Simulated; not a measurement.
Cost and result up the ladder for trans-NiCl2(en)2 (C₄H₁₆Cl₂N₄Ni) (27 atoms). Charge 0, multiplicity 3. Geometry: r2SCAN-D4/def2-SVP.

```xyz
27

C    -0.903    0.533   -2.683
C    -1.043   -0.972   -2.503
C     1.500   -0.308    2.440
C     0.446    0.747    2.746
Cl   -2.092   -0.791    0.853
Cl    2.092    0.790   -0.853
N    -1.062    1.182   -1.379
N    -0.034   -1.429   -1.544
N     0.978   -1.214    1.413
N     0.118    1.461    1.510
Ni    0.000    0.000    0.000
H    -2.029    1.132   -1.045
H    -0.761    2.156   -1.417
H    -1.624    0.891   -3.443
H     0.117    0.768   -3.033
H    -2.028   -1.199   -2.062
H    -0.976   -1.477   -3.486
H     0.912   -1.384   -1.935
H    -0.232   -2.380   -1.232
H     0.228   -1.810    1.777
H     1.722   -1.795    1.027
H     1.798   -0.825    3.372
H     2.392    0.178    2.011
H    -0.481    0.253    3.083
H     0.802    1.412    3.556
H     0.888    2.062    1.202
H    -0.729    2.018    1.623
```

The program on 2 threads of AMD EPYC 7R13 on a shared host and a share (18 GiB) of an NVIDIA H100 80GB HBM3. Times are rough, and most runs start from the orbitals of an earlier one. PBE0-D4/def2-TZVP serves as the yardstick here, not as an exact answer. Differences are given only for rows in sets of like size (and for xTB, whose basis is part of the method), since another set adds its own error. Binding counts from free atoms at the same level (C triplet, Cl doublet, N quartet, Ni triplet, H doublet; other spins of the atoms weren't run), without zero-point energy or a counterpoise term.

Correlated methods freeze 23 core orbitals; core or outer-core shells of Ni are correlated, in sets that lack core-valence functions. Single mean-field runs in def2-TZVP are fitted with def2-universal-jkfit. No other spin state of charge 0 was run.

Run but left out: HF/STO-3G (⟨S²⟩ 3.00, where a pure state has 2.00).

Correlated methods converge slowly with the basis.

```json
{"level": "PBE0-D4/def2-SVP", "functions": "259", "wall time": "7.5 s"}
{"level": "PBE0-D4/def2-TZVP", "functions": "463", "wall time": "8.1 s"}
{"level": "PBE-D4/def2-TZVP (with forces)", "functions": "463", "wall time": "8.5 s"}
{"level": "r2SCAN-D4/def2-TZVP", "functions": "463", "wall time": "9.1 s"}
{"level": "PBE-D4/def2-SVP", "functions": "259", "wall time": "9.5 s"}
{"level": "MP2/def2-TZVP", "functions": "463", "wall time": "10 s"}
{"level": "BHLYP-D4/def2-TZVP", "functions": "463", "wall time": "13 s"}
```

Question: Estimate what each level gives for the binding energy per atom (eV).

Answer: 
| level | binding energy per atom (eV) | difference from PBE0-D4/def2-TZVP (eV) |
| --- | --- | --- |
| PBE0-D4/def2-SVP | 3.86 | – |
| PBE0-D4/def2-TZVP | 3.79 | 0.00 |
| PBE-D4/def2-TZVP (with forces) | 3.86 | 0.07 |
| r2SCAN-D4/def2-TZVP | 3.79 | -0.01 |
| PBE-D4/def2-SVP | 3.93 | – |
| MP2/def2-TZVP | 3.68 | -0.12 |
| BHLYP-D4/def2-TZVP | 3.68 | -0.11 |
